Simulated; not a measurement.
The numbers below are computed, except where a source is named.
Species: Ni4+. Configuration: [Ar] 3d6 (the NIST ground configuration). Level of theory: non-relativistic Kohn-Sham, revTPSS, spin-unpolarised, spherical densities, point nucleus; meta-GGA in the generalised Kohn-Sham scheme (a radial shooting solver on a logarithmic mesh with Libxc functionals).

Local quantities along the radius. ELF = 1/(1 + alpha^2) is the electron localisation function; alpha = (tau - tau_W)/tau_unif compares the Pauli kinetic energy density with that of the uniform gas; -r V(r) is the screened charge that the Kohn-Sham potential presents (atomic units).

r (bohr)    ELF    alpha  -r V(r)
0.001787  1.000  0.01485    28.02
0.002272  1.000  0.01540    27.97
0.002865  1.000  0.01610    27.90
0.003642  1.000  0.01707    27.82
0.004593  1.000  0.01835    27.71
0.005839  1.000  0.02016    27.57
0.007364  0.999  0.02264    27.40
0.009362  0.999  0.02636    27.19
0.01181   0.999  0.03177    26.92
0.01501   0.998  0.04059    26.58
0.01908   0.997  0.05544    26.16
0.02406   0.993  0.08109    25.67
0.03059   0.983   0.1326    25.06
0.03858   0.947   0.2370    24.35
0.04904   0.815   0.4758    23.49
0.06185   0.530   0.9415    22.49
0.07862   0.302    1.519    21.31
0.09915   0.318    1.464    20.13
0.126     0.550   0.9053    18.76
0.1602    0.764   0.5559    17.31
0.2021    0.815   0.4759    15.69
0.2569    0.671   0.7009    13.91
0.324     0.281    1.598    12.15
0.4118    0.211    1.936    10.53
0.5194    0.538   0.9263    9.008
0.6603    0.765   0.5539    7.636
0.8327    0.768   0.5494    6.364
1.059     0.619   0.7848    5.459
1.346     0.307    1.502    4.886
1.697     0.077    3.471    4.521
2.157     0.011    9.555    4.408
2.721     0.001    30.78    4.300

On this mesh the ELF has minima near r = 0.089, 0.37 bohr, which separate the shells, and maxima near 0.20 (0.82), 0.74 (0.78).

Time and hardware: the calculation behind this took 0.09 s of wall time on one thread (processor not recorded).
